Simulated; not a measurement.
```yaml
crystal:
  periodic: [false, false, false]
  atoms:
    - {symbol: Cr, position_ang: [-0.014560, -0.013378, 0.015279]}
    - {symbol: O, position_ang: [0.434484, -0.041825, 1.981732]}
    - {symbol: C, position_ang: [1.679423, -0.036947, 1.667105]}
    - {symbol: C, position_ang: [2.749624, -0.010981, 2.714672]}
    - {symbol: O, position_ang: [1.963990, -0.027691, 0.415138]}
    - {symbol: H, position_ang: [2.418738, -0.566271, 3.611614]}
    - {symbol: H, position_ang: [2.929573, 1.042509, 3.013607]}
    - {symbol: H, position_ang: [3.692080, -0.425437, 2.313735]}
    - {symbol: O, position_ang: [-1.982019, 0.430728, 0.047553]}
    - {symbol: C, position_ang: [-1.670599, 1.676472, 0.039719]}
    - {symbol: C, position_ang: [-2.721095, 2.743756, 0.012302]}
    - {symbol: O, position_ang: [-0.419393, 1.964235, 0.028432]}
    - {symbol: H, position_ang: [-3.613855, 2.414377, 0.575244]}
    - {symbol: H, position_ang: [-3.027102, 2.914820, -1.040638]}
    - {symbol: H, position_ang: [-2.320476, 3.690288, 0.417592]}
    - {symbol: O, position_ang: [-0.044258, -1.981031, -0.427955]}
    - {symbol: C, position_ang: [-0.040970, -1.670093, -1.673856]}
    - {symbol: C, position_ang: [-0.015811, -2.721118, -2.740661]}
    - {symbol: O, position_ang: [-0.032612, -0.419022, -1.962180]}
    - {symbol: H, position_ang: [-0.587715, -3.609171, -2.413787]}
    - {symbol: H, position_ang: [1.035456, -3.036276, -2.905124]}
    - {symbol: H, position_ang: [-0.412904, -2.317953, -3.689523]}
basis:
  gaussian: {orbitals: aug-cc-pVDZ, fitting: {mean_field: def2-universal-jkfit}}
magnetization: {spin_polarized: true, initial_magnetization: 5}
hamiltonian: {xc: {name: rPW86-PBE}, dispersion: d4}
scf: {omitted_lower_state_checks: [starts]}
output: {forces: true}
```

```sh
$ dft run in.yaml --threads 2 --pin off --events-out ev --progress --plain --max-ram 22528MiB --backend cuda --devices 0, --max-vram 18GiB
```

Shortened log:

```
Functional definition: rPW86-PBE
1338 factors; integrals over basis functions are off by at most 2.5e-1 eV
mean field evaluation 1: about -47099.6244 eV, gradient 8.8e1 eV
mean field evaluation 2: about -46906.3155 eV, gradient 2.0e2 eV
mean field evaluation 4: about -46924.0002 eV, gradient 2.7e2 eV
mean field evaluation 8: about -47130.5947 eV, gradient 4.1e-2 eV
mean field evaluation 16: about -47130.5924 eV, gradient 8.9e-5 eV
mean field -47130.59236154 eV, -1732.0173230235 hartree, gradient 2.7e-6 eV, S^2 8.758464; 0 other end points of the search recorded, 0 dependent functions left out
reference -47130.59269167 eV, -1732.0173351556 hartree; 61, 56 occupied and 355, 360 virtual orbitals, 1338 factors
Total energy: -47131.32105198 eV, -1732.0441019036 hartree
Atom 0 at    -0.014560    -0.013378     0.015279 Å, force     0.016954     0.973280     1.088731 eV/Å
Atom 1 at     0.434484    -0.041825     1.981732 Å, force     0.455030    -0.084270     1.369184 eV/Å
Atom 2 at     1.679423    -0.036947     1.667105 Å, force     0.784882     0.058743     1.099467 eV/Å
Atom 3 at     2.749624    -0.010981     2.714672 Å, force     0.153339     0.073307     0.189386 eV/Å
Atom 4 at     1.963990    -0.027691     0.415138 Å, force     0.196248    -0.113333    -0.253310 eV/Å
Atom 5 at     2.418738    -0.566271     3.611614 Å, force     0.071819     0.052366    -0.113862 eV/Å
Atom 6 at     2.929573     1.042509     3.013607 Å, force    -0.019110    -0.136239    -0.033693 eV/Å
Atom 7 at     3.692080    -0.425437     2.313735 Å, force    -0.119459     0.028190     0.055850 eV/Å
Atom 8 at    -1.982019     0.430728     0.047553 Å, force    -0.204633    -0.279218    -0.112764 eV/Å
Atom 9 at    -1.670599     1.676472     0.039719 Å, force    -0.806631     1.178375     0.090634 eV/Å
Atom 10 at    -2.721095     2.743756     0.012302 Å, force    -0.145351     0.161165    -0.040051 eV/Å
Atom 11 at    -0.419393     1.964235     0.028432 Å, force    -0.384507     1.381764    -0.079335 eV/Å
Atom 12 at    -3.613855     2.414377     0.575244 Å, force     0.093104     0.051498    -0.041249 eV/Å
Atom 13 at    -3.027102     2.914820    -1.040638 Å, force     0.040591    -0.014909     0.132787 eV/Å
Atom 14 at    -2.320476     3.690288     0.417592 Å, force    -0.070686    -0.122991    -0.034449 eV/Å
Atom 15 at    -0.044258    -1.981031    -0.427955 Å, force    -0.143492    -1.276962    -0.182903 eV/Å
Atom 16 at    -0.040970    -1.670093    -1.673856 Å, force    -0.051555    -1.707092    -1.768433 eV/Å
Atom 17 at    -0.015811    -2.721118    -2.740661 Å, force     0.079245    -0.084945    -0.012009 eV/Å
Atom 18 at    -0.032612    -0.419022    -1.962180 Å, force     0.111857    -0.130916    -1.337150 eV/Å
Atom 19 at    -0.587715    -3.609171    -2.413787 Å, force     0.019393     0.043368    -0.101711 eV/Å
Atom 20 at     1.035456    -3.036276    -2.905124 Å, force    -0.097594     0.008121    -0.026559 eV/Å
Atom 21 at    -0.412904    -2.317953    -3.689523 Å, force     0.020555    -0.059303     0.111440 eV/Å
Dipole moment:     0.017429     0.036968     0.009820 e Å
Checks for a lower state left out: starts
```

Run time 20 s (2 threads of AMD EPYC 7R13 on a shared host and a share (18 GiB) of an NVIDIA H100 80GB HBM3), peak host memory 1.3 GiB.
